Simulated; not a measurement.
Computed with an electronic-structure code on PBE0-D4/def2-TZVP structures; ΔE is electronic, products minus reactants. CCSD(T)/CBS adds triple-zeta CCSD(T) − MP2 to the extrapolated MP2 energy (def2 sets, frozen cores). For Se outer-core shells are correlated without core-valence functions, which leaves a few kJ/mol of doubt a bond. Scalar relativity is left out up to krypton. Each species was taken in one conformer, which may not be the lowest. Close contacts that the SMILES don't draw, and that count in the energies: Se···Al 2.70 Å in `[AlH2][CH2][SiH2][SeH]`.

Consider the formal exchange of groups at the Se–C bond: `C=CC(N)[SeH]` + `[AlH2][CH2][SiH3]` → `[AlH2][CH2][SiH2][SeH]` + `C=CCN`.

`C=CC(N)[SeH]`:

```xyz
12

C    -0.510   -0.947   -1.677
C    -0.278   -0.752   -0.387
C     0.321    0.489    0.172
N    -0.516    1.023    1.219
Se    2.117    0.129    0.915
H    -0.255   -0.196   -2.418
H    -0.949   -1.868   -2.040
H    -0.543   -1.508    0.348
H     0.549    1.186   -0.647
H    -1.430    1.262    0.851
H    -0.101    1.849    1.631
H     1.593   -0.667    2.033
```

`[AlH2][CH2][SiH3]`:

Cartesian coordinates in Å:
```
Al 0.229 0.382 -1.739
C -0.689 -0.344 -0.182
Si 0.231 -0.087 1.422
H -0.040 1.881 -2.187
H 1.254 -0.523 -2.546
H -1.673 0.128 -0.081
H -0.838 -1.422 -0.311
H 0.444 1.367 1.669
H 1.573 -0.731 1.358
H -0.492 -0.650 2.596
```

`[AlH2][CH2][SiH2][SeH]`:

```xyz
11

Al    0.358    1.424    0.564
C    -0.986    0.410   -0.534
Si   -0.014   -1.124   -0.768
Se    1.570   -0.959    0.978
H    -0.067    1.887    2.025
H     1.502    2.167   -0.256
H    -1.255    0.887   -1.479
H    -1.891    0.226    0.050
H    -0.662   -2.452   -0.613
H     0.862   -1.120   -1.965
H     0.585   -1.345    2.000
```

`C=CCN`:

Cartesian coordinates in Å:
```
C 1.846 0.238 0.038
C 0.683 -0.375 0.195
C -0.594 0.029 -0.463
N -1.640 0.259 0.529
H 2.746 -0.115 0.528
H 1.939 1.120 -0.588
H 0.628 -1.255 0.836
H -0.862 -0.746 -1.202
H -0.435 0.956 -1.020
H -2.518 0.469 0.070
H -1.792 -0.580 1.077
```

```
                 species  CCSD/CBS(def2) energy (Eh)
          `C=CC(N)[SeH]`                 -2573.70102
     `[AlH2][CH2][SiH3]`                  -573.32753
`[AlH2][CH2][SiH2][SeH]`                 -2974.06954
                 `C=CCN`                  -173.00867
```

(1) Work out ΔE.

Largest T1 diagnostic among the species: 0.010.

Results:

(1) ΔE = (-2974.06954) + (-173.00867) − (-2573.70102) − (-573.32753) = -0.04966 Eh = -31.2 kcal/mol. CCSD(T)/CBS gives -31.2 kcal/mol.

From PBE to PBE0 (25 % exact exchange), in def2-TZVPP and without D4, ΔE moves by −1.2 kcal/mol. In def2-TZVPP, CCSD(T) changes the Hartree–Fock value by −1.3 kcal/mol (the triples alone add −0.1 kcal/mol) and MP2 changes it by −1.6 kcal/mol.

Wall times of runs on species here (10 to 12 atoms): PBE0-D4/def2-TZVPP single point (4 runs), 1.4 to 3.1 s each; PBE0-D4/def2-TZVP relaxation (4 runs), 10 to 33 s each; CCSD(T)/def2-TZVPP single point (4 runs), 18 s to 1.9 min each; PBE0-D4/def2-TZVP vibrational analysis (3 runs), 61 s to 3.2 min each. They ran on 2 to 4 threads of various AMD EPYC and Intel Xeon processors (where recorded). Some hosts were shared, so the times are rough. The program was a development build.
